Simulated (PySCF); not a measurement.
Species: C₉H₁₃BO₂.
SMILES with atom numbers: `[CH3:1][C:2]([CH3:3])([CH3:4])[C:5]#[C:6][C:7]1=[CH:8][CH:9]=[O+:10][BH2-:11][O:12]1` (hydrogens: H13, H14, H15 on C1; H16, H17, H18 on C3; H19, H20, H21 on C4; H22 on C8; H23 on C9; H24, H25 on B11)

Computed with PBE0-D3(BJ)/def2-SVP geometry optimisation, gas phase in PySCF 2.14.0.

Question: List the bond lengths, angles and torsions at this level.

Answer: 
| bond | length (Å) | order |
| --- | --- | --- |
| C1–C2, C2–C3, C2–C4 | 1.536 | single |
| C2–C5 | 1.465 | single |
| C5≡C6 | 1.216 | triple |
| C6–C7 | 1.428 | single |
| C7=C8 | 1.408 | double |
| C8–C9 | 1.391 | single |
| C9=O10 | 1.270 | double |
| O10–B11 | 1.532 | single |
| B11–O12 | 1.528 | single |
| C7–O12 | 1.277 | single |
| C1–H13 and 8 like bonds | 1.100 | single |
| C8–H22 | 1.088 | single |
| C9–H23 | 1.101 | single |
| B11–H24 | 1.224 | single |
| B11–H25 | 1.211 | single |

Bonds in one row agree within 0.01 Å and their mean is given. Orders are formal, as drawn. A selection of angles:
| angle | degrees |
| --- | --- |
| C2–C1–H13 | 111.0 |
| C2–C1–H15 | 109.6 |
| H13–C1–H14 | 108.2 |
| C1–C2–C3 | 110.2 |
| C1–C2–C5 | 108.9 |
| C2–C5–C6 | 179.9 |
| C5–C6–C7 | 178.4 |
| C6–C7–C8 | 120.4 |
| C6–C7–O12 | 117.7 |
| C8–C7–O12 | 121.8 |
| C7–C8–C9 | 116.3 |
| C7–C8–H22 | 120.8 |
| C9–C8–H22 | 121.3 |
| C8–C9–O10 | 123.9 |
| C8–C9–H23 | 120.4 |
| O10–C9–H23 | 115.6 |
| C9–O10–B11 | 117.6 |
| O10–B11–O12 | 106.4 |
| O10–B11–H24 | 107.4 |
| O10–B11–H25 | 109.1 |
| O12–B11–H24 | 107.7 |
| O12–B11–H25 | 108.8 |
| H24–B11–H25 | 116.9 |
| C7–O12–B11 | 118.8 |

Dihedral angles: C6–C7–C8–C9 163° (antiperiplanar); C7–C8–C9–O10 14° (synperiplanar); C8–C9–O10–B11 15° (synperiplanar); C9–O10–B11–O12 -39° (synclinal); O10–B11–O12–C7 40° (synclinal); C6–C7–O12–B11 168° (antiperiplanar). The mirror-image conformer, all signs reversed, is as good.

The 6-membered ring C7–C8–C9–O10–B11–O12 has internal angles of 106.4° to 123.9°; it is puckered, 0.16 Å rms from its mean plane, widest ring torsion 40°. B11 (four-coordinate boron) is distorted tetrahedral (angles from 106.4° to 116.9°). The C–C distances run from 1.216 Å (C5≡C6, drawn triple in a drawing that doesn't fit all lengths) to 1.537 Å (C2–C4, drawn single in a drawing that doesn't fit all lengths), a spread of 0.321 Å.

Point group: C1 (no symmetry element, even within 0.4 Å). No PBE0-D3(BJ)/def2-SVP frequencies stand behind this structure, so it isn't proved a minimum. One conformer, not necessarily the lowest.

The PBE0-D3(BJ)/def2-SVP geometry optimisation behind this (25 atoms in its input) needed 7.1 min on 2 threads of AMD EPYC 7B13, with a peak memory of 1.3 GiB. The host was shared with other jobs, which can slow a run.
